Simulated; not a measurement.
**Molecular dynamics of BF2H3O**

Input:

```yaml
crystal:
  periodic: [false, false, false]
  atoms:
    - { symbol: B, position_ang: [0.098752, 0.218824, 0.030147] }
    - { symbol: F, position_ang: [-0.021211, -0.039139, 1.651682] }
    - { symbol: O, position_ang: [1.320692, -0.125449, -0.450902] }
    - { symbol: H, position_ang: [1.289394, -0.879785, -1.052671] }
    - { symbol: F, position_ang: [-1.045402, -0.197441, -0.525877] }
    - { symbol: H, position_ang: [0.064766, 1.543132, 0.326013] }
    - { symbol: H, position_ang: [0.011309, 1.053456, 1.250909] }
basis:
  gaussian: { orbitals: def2-SVP }
hamiltonian:
  xc: b3lyp
  dispersion: d4
md:
  timestep: 0.5
  n_steps: 200
  ensemble: nve
  temperature: 300.0
  initial_velocities: maxwell_boltzmann
  seed: 9159
```

Run as:

```bash
$ dft run input.yaml --threads 1 --pin off --max-ram 2048MiB --backend cpu --events-out ev --progress --plain --runs-dir out
```

It starts at the highest image of a converged band. Of that band: Beside the main top the profile has a ripple of under 15 meV (maxima at images 1, 3), which may be a very shallow well or noise. Neighbouring images differ by up to 1.9 eV, so the band resolves the path poorly. A vibrational analysis at the climbing image gives one clearly imaginary mode, 1204i cm⁻¹: a first-order saddle point.

Output, in part (step lines, the closing report, with atoms numbered from 0):

```
md step     0: t =     0.00 fs  T =   300.0 K  F+E_penalty+E_count = -8201.78079484 eV  E_kin = 0.193890 eV  conserved = -8201.58690485 eV  (24 SCF iters)
[... lines left out ...]
Total energy: -8203.46608953 eV, -301.4718182814 hartree
Atom 0 at     0.133612    -0.228896     0.270983 Å, force    -2.771545    -2.778045     2.617534 eV/Å
Atom 1 at    -0.003005    -0.655532     1.577821 Å, force     0.346695     0.993294    -1.760462 eV/Å
Atom 2 at     1.292936    -0.248299    -0.323889 Å, force     1.884189     1.748604    -0.882137 eV/Å
Atom 3 at     1.292511     0.498377    -0.958029 Å, force     0.414591    -0.748853    -0.196619 eV/Å
Atom 4 at    -1.011330    -0.165119    -0.415351 Å, force     0.126132     0.785011     0.221650 eV/Å
Atom 5 at    -0.296089     9.791004    -2.037376 Å, force     0.804065     1.914289    -0.847405 eV/Å
Atom 6 at    -0.549580     9.187075    -1.770126 Å, force    -0.804126    -1.914299     0.847439 eV/Å
Dipole moment:     0.186743     0.393430    -0.348707 e Å
```

The steps, from the saved trajectory:

```
time (fs)  T (K)  potential energy less start (eV)  conserved less start (meV/atom)
        0    300                             0.000                             0.00
        3    170                             0.085                             0.18
        6    237                             0.042                             0.14
        9    458                            -0.101                             0.12
       12   1045                            -0.481                             0.09
       15   1891                            -1.027                             0.21
       18   2781                            -1.604                            -0.02
       21   3097                            -1.810                            -0.32
       24   3071                            -1.791                            -0.09
       27   3301                            -1.940                            -0.10
       30   2858                            -1.652                             0.18
       33   2147                            -1.192                             0.23
       36   2186                            -1.220                            -0.13
       39   2514                            -1.433                            -0.23
       42   2512                            -1.428                             0.19
       45   2648                            -1.516                             0.19
       48   3176                            -1.860                            -0.23
       51   3295                            -1.937                            -0.21
       54   2752                            -1.584                             0.15
       57   2262                            -1.267                             0.21
       60   2309                            -1.299                            -0.11
       63   2592                            -1.483                            -0.15
       66   2841                            -1.643                            -0.11
       69   2692                            -1.545                             0.24
       72   2824                            -1.631                             0.14
       75   3077                            -1.798                            -0.37
       78   2693                            -1.548                            -0.25
       81   2404                            -1.358                             0.22
       84   2609                            -1.491                             0.23
       87   2618                            -1.499                            -0.03
       90   2565                            -1.465                            -0.11
       93   2829                            -1.635                            -0.05
       96   3136                            -1.833                             0.03
       99   3060                            -1.784                             0.00
```

All steps were run. The conserved energy stayed within 0.41 meV per atom of its start (net change 0.055 meV per atom), so the integration is sound. The kinetic energy rose, since the run started high on the potential surface and went downhill. It ends in pieces (BF2HO + H2), so much of that is their flight and rotation, not heat. A run of 0.1 ps of so small a system gives no equilibrium averages. The orbitals stay closed-shell, which can raise the energy where a bond breaks towards radicals; this wasn't checked here.

Between its relaxed ends the band would form B1–H6, F2–H7 and break B1–F2, H6–H7. These pairs go: B1–H6 1.36 → 10.29 Å, F2–H7 1.16 → 10.41 Å, B1–F2 1.65 → 1.38 Å, H6–H7 1.05 → 0.71 Å. In the last frame they stand as before the step (other bonds may differ from the relaxed reactants and products). It ends as BF2HO + H2. Pairs count as bonded within 1.25 times the sum of covalent radii (0.12 Å more for H–H).

Last frame:

```xyz
7
Properties=species:S:1:pos:R:3
B 0.134 -0.229 0.271
F -0.003 -0.655 1.578
O 1.293 -0.248 -0.324
H 1.292 0.498 -0.958
F -1.011 -0.165 -0.415
H -0.296 9.791 -2.037
H -0.550 9.187 -1.770
```

The run took 8 min on 1 thread of Intel(R) Xeon(R) Platinum 8175M CPU @ 2.50GHz (Skylake/Cascade Lake) (shared host), peak memory 0.13 GiB.
